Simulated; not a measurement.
Program: an electronic-structure code. Geometries: PBE0-D4/def2-TZVP. ΔE: electronic, gas phase. CBS: MP2 limit from def2 TZ/QZ plus the TZ coupled-cluster correction, frozen cores. DFT in def2-TZVPP. B3LYP here is the variant with VWN-RPA as its local correlation; programs differ in this. For Ga outer-core shells are correlated without core-valence functions, which leaves a few kJ/mol of doubt a bond. Scalar relativity is left out up to krypton. One conformer a species, not always the lowest.

`CC(C)[SiH2]O` + `C[N](C)[Ga]([OH])[N](C)C` → `CC(C)[O][Ga]([N](C)C)[N](C)C` + `O[SiH3]`  (substitution at a C–Si bond)

CCSD(T)/CBS gives +70.7 kJ/mol.

(1) Another level gave +62.2 kJ/mol. Which?
A. ωB97M-V/def2-TZVPP
B. revPBE/def2-TZVPP
C. B3LYP-D4/def2-TZVPP
D. RPA@PBE/def2-TZVPP

Largest T1 diagnostic among the species: 0.013.

## Answers

(1) C. B3LYP-D4 62.2, revPBE 79.6, ωB97M-V 68.6, RPA@PBE/def2-TZVPP 57.3 kJ/mol.

At CCSD(T), def2-SVP lies −26.8 kJ/mol from the extrapolated value and def2-TZVPP −6.4 kJ/mol. The D4 term adds −9.2 kJ/mol with B3LYP and −6.3 kJ/mol with PBE0; it sums over pairs of atoms, weighted by their polarisabilities, and B3LYP, whose exchange is more repulsive, gets the larger term. Leaving LDA and LC-ωPBE aside and taking each functional with its dispersion term where it has one, the values, not all of them listed here, spread over 12.9 kJ/mol, from BLYP-D4 to PBE-QIDH. LDA lies −9.9 kJ/mol from PBE without D4.

CCSD(T)/CBS has its own doubt, a few kJ/mol and more with outer-core shells, so smaller differences from it don't rank the levels.

Wall-clock times of runs on species here (6 to 30 atoms): BLYP-D4/def2-TZVPP single point (4 runs), 0.9 to 3.9 s each on 2 to 11 threads, plus one NVIDIA H100 GPU for 2 of the runs; PBE0-D4/def2-TZVP vibrational analysis (2 runs), 22 s to 3.4 min each on 2 to 4 threads. They ran on AMD EPYC 7R13 or Arm Neoverse V2 (where recorded). Some hosts and some GPUs were shared with other jobs. The program was a development build.
